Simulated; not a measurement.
C5H12O2Si (`C=CC[SiH](OC)OC`). Total charge 0; spin multiplicity 1. The geometry is a stationary point of PBE0-D4/def2-TZVP. It is one conformer, not always the lowest.

```xyz
20

C     0.995   -0.512    2.997
C     1.404   -0.132    1.792
C     0.874    1.027    1.022
Si   -0.345    0.447   -0.267
O     0.255   -0.768   -1.189
C     0.041   -2.142   -0.975
O    -0.651    1.732   -1.228
C    -1.522    1.683   -2.335
H     0.240    0.045    3.543
H     1.407   -1.389    3.482
H     2.164   -0.728    1.289
H     0.362    1.739    1.676
H     1.676    1.564    0.506
H    -1.596   -0.060    0.370
H    -0.923   -2.333   -0.489
H     0.831   -2.566   -0.348
H     0.051   -2.652   -1.941
H    -2.523    1.345   -2.044
H    -1.137    1.013   -3.110
H    -1.605    2.689   -2.750
```

(1) What is the dipole moment at B3LYP/def2-TZVPP? (Estimate.)

(2) And with PBE, r2SCAN, ωB97M-V? (Estimate.)

(3) Give the Mulliken charges with B3LYP, ωB97M-V, PBE in def2-TZVPP. (Best estimate.)

Results:

(1) The program gave: 1.17 D, with components (-0.68, -0.88, -0.37) D in this frame, pointing from negative to positive charge.

(2) Computed: PBE 1.04 D, r2SCAN 1.10 D, ωB97M-V 1.18 D.

(3) Computed: 
```
atom  B3LYP  ωB97M-V    PBE
  C1  -0.23    -0.22  -0.21
  C2  -0.16    -0.17  -0.15
  C3  -0.16    -0.25  -0.13
 Si4   0.64     0.58   0.51
  O5  -0.39    -0.37  -0.31
  C6  -0.11    -0.17  -0.13
  O7  -0.38    -0.37  -0.31
  C8  -0.14    -0.19  -0.15
  H9   0.08     0.08   0.07
 H10   0.10     0.10   0.09
 H11   0.12     0.13   0.10
 H12   0.08     0.10   0.08
 H13   0.09     0.12   0.09
 H14  -0.13    -0.07  -0.13
 H15   0.09     0.11   0.08
 H16   0.09     0.11   0.09
 H17   0.11     0.13   0.10
 H18   0.09     0.11   0.09
 H19   0.11     0.12   0.10
 H20   0.11     0.13   0.11
```

B3LYP here is the variant with VWN-RPA as its local correlation; programs differ in this.

Wall times of runs on this molecule (20 atoms): PBE0-D4/def2-TZVPP single point, 9.5 s; B97M-V/def2-TZVPP single point, 11 s; wB97M-V/def2-TZVPP single point, 12 s; PBE0-D4/def2-TZVP relaxation, 71 s. They ran on one NVIDIA H100 GPU, with 3 threads (processor not recorded). Some GPUs were shared, and the program was a development build.
